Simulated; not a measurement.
A made-up structure of C2HBO, closed shell:

O1  (-1.480, -1.141, 0.642)
C2  (-0.272, -0.648, 0.553)
B3  (1.281, -0.154, 0.577)
C4  (0.514, 0.641, -0.466)
H5  (-0.043, 1.302, -1.306)
(Å)

It is relaxed with PBE-D4/def2-SVP and then PBE0-D4/def2-TZVP. Atoms count as bonded within 1.22 times the sum of their covalent radii (H–H: 0.88 Å). The end point is not checked to be a true minimum.

Does its bonding change? (A judgement: the text doesn't fix the answer.)

The calculation gives: No: no bond forms or breaks.

Where it ends: The first stage lowers the energy by 1.50 eV in 9 steps. It ends as C₂HBO ([O][C]1[B][CH]1):
```csv
atom,x (Å),y (Å),z (Å)
O1,-1.3215,-1.0192,0.5732
C2,-0.2429,-0.5786,0.4936
B3,1.1438,-0.1373,0.5154
C4,0.4591,0.5724,-0.4157
H5,-0.0385,1.1627,-1.1664
```

Labels in which every atom is bracketed show which atoms are joined, not bond orders.

For scale, one of the runs: PBE0-D4/def2-TZVP relaxation, 130 basis functions, launched by `dft run in.yaml --threads 2 --pin off --events-out ev --progress --plain --max-ram 4352MiB`. Hardware: 2 CPU threads of an Arm Neoverse V2, shared host. Wall time about 14 s.
